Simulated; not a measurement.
Reactions of AlClFH3Si, SMILES `F[SiH2][AlH][Cl]`.

Computed with an electronic-structure code on PBE0-D4/def2-TZVP structures; ΔE is electronic, products minus reactants. CCSD(T)/CBS is the MP2 limit (def2-TZVPP, def2-QZVPP) plus CCSD(T) − MP2 in def2-TZVPP, frozen cores. This one scheme is used for every species. For Ga, Ge outer-core shells are correlated without core-valence functions, which leaves a few kJ/mol of doubt a bond. Scalar relativity is left out up to krypton. One conformer a species, not always the lowest.

```csv
reaction,CCSD(T)/CBS(def2) (kJ/mol)
`F[SiH2][AlH][Cl]` + `CO[SiH](C)C` → `C[SiH](C)[SiH2]F` + `C[O][AlH][Cl]`,?
`F[SiH2][AlH][Cl]` + `BC[SiH3]` → `BC([SiH3])[SiH2]F` + `[AlH2][Cl]`,-34
`F[SiH2][AlH][Cl]` + `CNC(C)C` → `CC(C)[NH][AlH][Cl]` + `C[SiH2]F`,-194
`F[SiH2][AlH][Cl]` + H₂ → `[AlH2][Cl]` + `F[SiH3]`,-28
`F[SiH2][AlH][Cl]` + `C1O[SiH2]O1` → `[SiH3][AlH][Cl]` + `FC1O[SiH2]O1`,132
`F[SiH2][AlH][Cl]` + `N=C(O)[SiH3]` → `O[SiH2][AlH][Cl]` + `N=C(F)[SiH3]`,68
`F[SiH2][AlH][Cl]` + `[OH][GaH][GeH3]` → `F[SiH2][AlH][GeH3]` + `[OH][GaH][Cl]`,?
```

Fill in the missing values. (An estimate is asked.)

Computed: `F[SiH2][AlH][Cl]` + `CO[SiH](C)C` → `C[SiH](C)[SiH2]F` + `C[O][AlH][Cl]`: -41.3 kJ/mol; `F[SiH2][AlH][Cl]` + `[OH][GaH][GeH3]` → `F[SiH2][AlH][GeH3]` + `[OH][GaH][Cl]`: +49.6 kJ/mol.

Largest T1 diagnostic: 0.014, for `N=C(O)[SiH3]`.

Wall times of runs on species here (2 to 16 atoms): PBE0-D4/def2-TZVPP single point (21 runs), 0.05 to 7.5 s each on 2 to 4 threads, plus one NVIDIA H100 GPU for one of the runs; PBE0-D4/def2-TZVP vibrational analysis (19 runs), 0.15 s to 6.3 min each on 2 to 4 threads. They ran on various AMD EPYC, Arm Neoverse and Intel Xeon processors (where recorded). Some hosts and some GPUs were shared, and the program was a development build.
